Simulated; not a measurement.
Starting geometry of a relaxation: C2H8Si3, drawn as [SiH][SiH2]CC=[SiH2].

```xyz
13

Si    -0.8509    -0.6608    -1.1091
C     -0.4374     0.8898    -0.1377
C      0.5622     0.6079     0.9456
Si     2.1964     0.4037     0.6154
Si    -1.7114    -2.2054     0.2574
H      0.3672    -1.1874    -1.7424
H     -1.8359    -0.3311    -2.1495
H     -1.3757     1.2628     0.3232
H     -0.0535     1.6724    -0.8260
H      0.2347     0.5874     1.9800
H      2.6770     0.4596    -0.7732
H      3.1437     0.1645     1.7140
H     -2.9165    -1.6634     0.9022
```
Charge 0, spin multiplicity 1.

Method: PBE0/def2-TZVP, restricted.

After 32 energy evaluations the energy has fallen by 63.5 kcal/mol and it rearranges, SMILES C1[SiH2][Si@H]2[SiH2][C@@H]12. Against the intended bonding: Newly counted as bonds: C3–Si5 (3.68 → 1.97 Å), Si4–Si5 (4.71 → 2.25 Å). The end point (C1): minimum.

Final geometry:
```xyz
13

Si    -0.9590    -0.4667    -1.4341
C     -0.4665     1.1167    -0.4851
C     -0.0059     0.5363     0.8707
Si     1.6770    -0.3020     0.8853
Si    -0.2630    -1.3887     0.5577
H     -0.2416    -0.7952    -2.6974
H     -2.4205    -0.5084    -1.7181
H     -1.3758     1.7106    -0.3516
H      0.2723     1.7606    -0.9709
H     -0.2920     1.0942     1.7593
H      2.6846     0.0287    -0.1542
H      2.2545    -0.4097     2.2461
H     -0.8642    -2.3764     1.4922
```

Another start of this set ends 14.3 kcal/mol lower at this level (C[Si]1=[SiH][SiH2]C1; Cs). Bonds are judged by distance (1.2 times the sum of covalent radii, 1.32 for bridging hydrogen, 1.5 where pieces are held stiffly; atoms across a flat four-ring of two O, N, S or halogen bridges, and doubly bridged s-block atoms, are not joined).
